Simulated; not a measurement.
Reactions of `BOC#N`.

Isolated molecules relaxed with PBE0-D4/def2-TZVP; ΔE leaves out vibrations. CCSD(T)/CBS is the MP2 limit (def2-TZVPP, def2-QZVPP) plus CCSD(T) − MP2 in def2-TZVPP, frozen cores. This one scheme is used for every species. Functionals use def2-TZVPP. For Ge outer-core shells are correlated without core-valence functions, which leaves a few kJ/mol of doubt a bond. Scalar relativity is left out up to krypton. One conformer a species, not always the lowest. Close contacts that the SMILES don't draw, and that count in the energies: O···B 1.66 Å in `BC(O)O`; B···O 1.72 Å in `BOC(B)O`.

```json
{"reaction": "`BOC#N` + `C=C(O)[SiH3]` → `BOC(=C)[SiH3]` + `N#CO`", "CCSD(T)/CBS(def2) (kcal/mol)": "?"}
{"reaction": "`BOC#N` + `CO[SiH](O)F` → `B[Si](O)(F)OC` + `N#CO`", "CCSD(T)/CBS(def2) (kcal/mol)": "37.3"}
{"reaction": "`BOC#N` + `[SH][GeH3]` → `N#C[S][GeH3]` + `BO`", "CCSD(T)/CBS(def2) (kcal/mol)": "-18.5"}
{"reaction": "`BOC#N` + `N#C[SiH2]C#N` → `N#C[SiH](C#N)C#N` + `BO`", "CCSD(T)/CBS(def2) (kcal/mol)": "-29.4"}
{"reaction": "`BOC#N` + `C=C=CN` → `BNC=C=C` + `N#CO`", "CCSD(T)/CBS(def2) (kcal/mol)": "-6.8"}
{"reaction": "`BOC#N` + `[CH3][AlH][OH]` → `B[O][AlH][CH3]` + `N#CO`", "CCSD(T)/CBS(def2) (kcal/mol)": "-3.6"}
{"reaction": "`BOC#N` + `BC(O)O` → `BOC(B)O` + `N#CO`", "CCSD(T)/CBS(def2) (kcal/mol)": "1.2"}
{"reaction": "`BOC#N` + `O[SiH](S)Cl` → `BO[SiH](S)Cl` + `N#CO`", "CCSD(T)/CBS(def2) (kcal/mol)": "?"}
```

Question: Fill in the missing values. (Estimate.)

Answer: The calculation gave: `BOC#N` + `C=C(O)[SiH3]` → `BOC(=C)[SiH3]` + `N#CO`: -4.0 kcal/mol; `BOC#N` + `O[SiH](S)Cl` → `BO[SiH](S)Cl` + `N#CO`: -1.1 kcal/mol.

Largest T1 diagnostic: 0.016, for `BOC#N`.

Wall times of runs on species here (4 to 12 atoms): PBE0-D4/def2-TZVPP single point (19 runs), 0.65 to 4.2 s each; PBE0-D4/def2-TZVP vibrational analysis (16 runs), 13 s to 3.3 min each. They ran on 2 to 4 threads of various AMD EPYC and Arm Neoverse processors (where recorded). Some hosts were shared, so the times are rough. The program was a development build.
